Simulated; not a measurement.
Calculated with an electronic-structure code (gas phase, PBE0-D4/def2-TZVP geometries, no zero-point term in ΔE). CCSD(T)/CBS adds triple-zeta CCSD(T) − MP2 to the extrapolated MP2 energy (def2 sets, frozen cores). Functionals use def2-TZVPP. B3LYP here is the variant with VWN-RPA as its local correlation; programs differ in this. For As outer-core shells are correlated without core-valence functions, which leaves a few kJ/mol of doubt a bond. Scalar relativity is left out up to krypton. One conformer a species, not always the lowest.

Reaction (redistribution): `CN[SiH2][AsH2]` + `C=C[SiH2]BN` → `CN[SiH2]BN` + `C=C[SiH2][AsH2]`

```json
{"level": "r2SCAN-D4", "ΔE (kJ/mol)": "-2.8", "difference from CCSD(T)/CBS": "-0.6"}
{"level": "PBE0-D4", "ΔE (kJ/mol)": "-2.6", "difference from CCSD(T)/CBS": "-0.4"}
{"level": "B2PLYP", "ΔE (kJ/mol)": "-1.8", "difference from CCSD(T)/CBS": "0.4"}
{"level": "r2SCAN", "ΔE (kJ/mol)": "-2.5", "difference from CCSD(T)/CBS": "-0.3"}
{"level": "PBE0", "ΔE (kJ/mol)": "-1.5", "difference from CCSD(T)/CBS": "0.7"}
{"level": "B3LYP", "ΔE (kJ/mol)": "-1.0", "difference from CCSD(T)/CBS": "1.2"}
{"level": "HF/def2-TZVPP", "ΔE (kJ/mol)": "1.0", "difference from CCSD(T)/CBS": "3.2"}
{"level": "MP2/def2-TZVPP", "ΔE (kJ/mol)": "-3.2", "difference from CCSD(T)/CBS": "-1.0"}
{"level": "HF/def2-QZVPP", "ΔE (kJ/mol)": "1.3", "difference from CCSD(T)/CBS": "3.5"}
{"level": "HF/CBS(def2)", "ΔE (kJ/mol)": "1.4", "difference from CCSD(T)/CBS": "3.6"}
{"level": "CCSD(T)/CBS", "ΔE (kJ/mol)": "-2.2", "difference from CCSD(T)/CBS": "0"}
```

Largest T1 diagnostic among the species: 0.013.

In def2-TZVPP, CCSD(T) changes the Hartree–Fock value by −3.8 kJ/mol (the triples alone add −0.7 kJ/mol) and MP2 changes it by −4.2 kJ/mol.

CCSD(T)/CBS has its own doubt, a few kJ/mol and more with outer-core shells, so smaller differences from it don't rank the levels.

Wall-clock times of runs on species here (11 to 14 atoms): PBE0-D4/def2-TZVPP single point (4 runs), 2.4 to 4 s each; r2SCAN-D4/def2-TZVPP single point (4 runs), 3.3 to 6 s each; MP2/def2-QZVPP single point (4 runs), 21 to 30 s each; PBE0-D4/def2-TZVP relaxation (4 runs), 20 to 49 s each; CCSD(T)/def2-TZVPP single point (4 runs), 2.3 to 4.3 min each; PBE0-D4/def2-TZVP vibrational analysis (2 runs), 2.5 to 3.3 min each. They ran on 4 threads of various Arm Neoverse and Intel Xeon processors. The hosts were shared, and the program was a development build.
